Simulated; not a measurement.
Species: the germanium ion Ge4+. Configuration: [Ar] 3d10. All-electron calculation, scalar-relativistic Kohn-Sham, SCAN, spin-polarised, spherical densities, finite nucleus; meta-GGA in the generalised Kohn-Sham scheme; Fermi nuclear charge, rms radius 4.0742 fm. Program: a radial shooting solver on a logarithmic mesh with Libxc functionals.

Local quantities along the radius. ELF = 1/(1 + alpha^2) is the electron localisation function; alpha = (tau - tau_W)/tau_unif compares the Pauli kinetic energy density with that of the uniform gas (summed over spins); r v_xc is r times the local exchange-correlation potential of spin up (hartree bohr, multiplicative part alone); -r V(r) is the screened charge that the Kohn-Sham potential of spin up presents (atomic units). tau is taken from the large components.

r (bohr)	ELF	alpha	r v_xc	-r V(r)
0.001572	1.000	0.01832	-0.08725	31.84
0.001983	1.000	0.01835	-0.09919	31.79
0.002521	1.000	0.01869	-0.1150	31.72
0.003179	1.000	0.01938	-0.1341	31.64
0.004042	1.000	0.02055	-0.1585	31.53
0.005097	1.000	0.02229	-0.1873	31.40
0.006479	0.999	0.02498	-0.2231	31.22
0.008171	0.999	0.02887	-0.2640	31.01
0.01039	0.999	0.03505	-0.3129	30.73
0.0131	0.998	0.04458	-0.3662	30.40
0.01665	0.996	0.06115	-0.4266	29.97
0.021	0.992	0.08989	-0.4888	29.46
0.0267	0.979	0.1476	-0.5573	28.83
0.03367	0.935	0.2641	-0.6391	28.12
0.04246	0.792	0.5125	-0.7785	27.34
0.05398	0.494	1.012	-0.5395	25.99
0.06808	0.303	1.515	-0.6329	24.84
0.08654	0.344	1.381	-0.7091	23.43
0.1091	0.571	0.8670	-1.171	22.26
0.1387	0.764	0.5553	-1.016	20.24
0.175	0.790	0.5157	-1.112	18.44
0.2224	0.596	0.8239	-0.1552	15.48
0.2805	0.271	1.639	-0.8473	14.18
0.3566	0.296	1.542	-1.045	12.22
0.4497	0.608	0.8034	-1.441	10.50
0.5717	0.767	0.5510	-1.390	8.464
0.721	0.755	0.5697	-1.392	7.008
0.9093	0.615	0.7915	-0.7933	5.501
1.156	0.338	1.398	-0.9785	5.221
1.458	0.110	2.846	-0.5303	4.597
1.853	0.021	6.809	-0.3934	4.406
2.337	0.003	19.54	-0.2383	4.240

On this mesh the ELF has minima near r = 0.077, 0.32 bohr, which separate the shells, and maxima near 0.0018 (1.00), 0.16 (0.80), 0.64 (0.78).

Run time: the run behind this took 0.15 s (wall time) on one thread (processor not recorded).
